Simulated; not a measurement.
A made-up structure of C$_{2}$H$_{4}$BS (charge +1), singlet:

C1  (1.089, 0.609, -2.144)
B2  (0.130, 0.541, -1.157)
S3  (-1.127, 0.547, -0.034)
C4  (-0.543, -0.452, 1.354)
H5  (1.848, 0.654, -2.907)
H6  (1.357, -0.177, -2.803)
H7  (0.459, -0.834, 1.184)
H8  (-0.586, 0.196, 2.232)
(Å)

It is relaxed with PBE-D4/def2-SVP and then PBE0-D4/def2-TZVP. Atoms count as bonded within 1.22 times the sum of their covalent radii (H–H: 0.88 Å). The end point is not checked to be a true minimum.

(1) Does its bonding change? (A judgement: the text doesn't fix the answer.)

Answers

(1) Computed: No: no bond forms or breaks.

Where it ends: The first stage lowers the energy by 3.78 eV in 16 steps. It ends as C₂H₄BS ([CH2][B][S][CH2]), total charge +1:
| atom | x (Å) | y (Å) | z (Å) |
| --- | --- | --- | --- |
| C1 | 1.0858 | 0.3344 | -2.3718 |
| B2 | 0.2274 | 0.2441 | -1.2953 |
| S3 | -1.0366 | 0.1578 | -0.0501 |
| C4 | -0.3092 | -0.0811 | 1.3768 |
| H5 | 2.1689 | 0.2568 | -2.3022 |
| H6 | 0.7022 | 0.4940 | -3.3803 |
| H7 | 0.7618 | -0.1691 | 1.5163 |
| H8 | -0.9739 | -0.1529 | 2.2323 |

Labels in which every atom is bracketed show which atoms are joined, not bond orders.

For scale, one of the runs: PBE0-D4/def2-TZVP relaxation, 154 basis functions, launched by `dft run in.yaml --threads 2 --pin off --events-out ev --progress --plain --max-ram 4352MiB`. Hardware: 2 CPU threads of an Arm Neoverse V1, shared host. Wall time about 27 s.
